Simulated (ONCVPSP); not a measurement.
## Pseudopotentials across the periodic table

Generated with ld1.x 7.5 (TM, RRKJ, ultrasoft, PAW), atompaw 4.2 or ONCVPSP 4.0.1. The cutoff is in Ry: for ld1.x and atompaw files where the sum of valence levels is converged to 10 mRy in a Bessel basis, for ONCV files where the hardest occupied wave has 1 mHa per electron of residual kinetic energy. The error is the largest all-electron minus pseudo excitation energy over each file’s own test configurations (ionisations up to +4, promotions, holes and added fractions of an electron), all of which were solved. The labels leave out finer settings (local radius, basis sizes, second energies), which also bear on the numbers. Spin-polarised tests are not counted. The rows are a selection from randomly drawn settings: files with unsolved tests, undetermined cutoffs or missed reference levels are left out.

A true bound ghost makes a file unfit for plane-wave use even where its test errors are small: the radial tests pick states by their node count and pass the ghost by.

```tsv
element	potential	cutoff (Ry)	largest error (meV)	bound ghosts
Cl	ONCV, BLYP, scalar-relativistic, rc 1.20/1.05 (sp), local smoothed, core correction no, reference 3s2 3p4.75, qcut 3.5/6.7, projectors 3/2	210	+61	s, p
Rh	ONCV, LDA (Perdew-Zunger), scalar-relativistic, rc 1.55/1.85/1.25 (spd), local smoothed, core correction no, reference 4s2 4p6 4d8 5s1, qcut 8/7/7.3, projectors 2/1/1	55	-61	none
Cd	ONCV, PW91, scalar-relativistic, rc 1.25/1.15/1.55 (spd), local smoothed, core correction yes, reference 4s2 4p6 4d10 5s2, qcut 7.6/9.6/10.9, projectors 2/2/2	78	-12	none
Xe	ONCV, PBE, fully relativistic, rc 1.40/1.85/0.95 (spd), local smoothed, core correction yes, reference 4d10 5s2 5p6, qcut 4.6/4/10.1, projectors 2/2/2	179	+8.0	s, p3/2, p1/2
Ce	ONCV, LDA (Perdew-Wang 92), scalar-relativistic, rc 2.20/2.65/3.20/1.25 (spdf), local smoothed, core correction no, reference 4f1 5s2 5p6 5d1 6s2, qcut 5.3/4.9/5.5/14.9, projectors 2/2/2/2	166	-3.9	s
```

Question: Fill in the row for V: ONCV, PBEsol, scalar-relativistic, rc 0.90/1.60/1.65 (spd), local smoothed, core correction no, reference 3s2 3p6 3d2, qcut 6/10.9/9.2, projectors 2/3/2.

Answer: cutoff 402 Ry, largest error +94 meV, bound ghosts: none.

Question: Fill in the row for W: ONCV, LDA (Perdew-Wang 92), fully relativistic, rc 1.50/1.70/2.10 (spd), local smoothed, core correction no, reference 5s2 5p6 5d4 6s1.5 6p0.5, qcut 7.7/8/9.1, projectors 2/2/2.

Answer: cutoff 48 Ry, largest error +3.8 meV, bound ghosts: none.

Question: Fill in the row for Np: ONCV, PBEsol, scalar-relativistic, rc 2.75/2.45/2.50/1.10 (spdf), local f, core correction yes, reference 5f4 6s2 6p6 6d1 7s1.75 7p0.25, qcut 3.5/6.2/4.4/10.3, projectors 2/2/2/0.

Answer: cutoff 175 Ry, largest error -37 meV, bound ghosts: s, p.

Run times: 8 timed runs behind this took 3.3 to 8.4 s of wall time each (median 6.1 s), on one thread (processor not recorded).
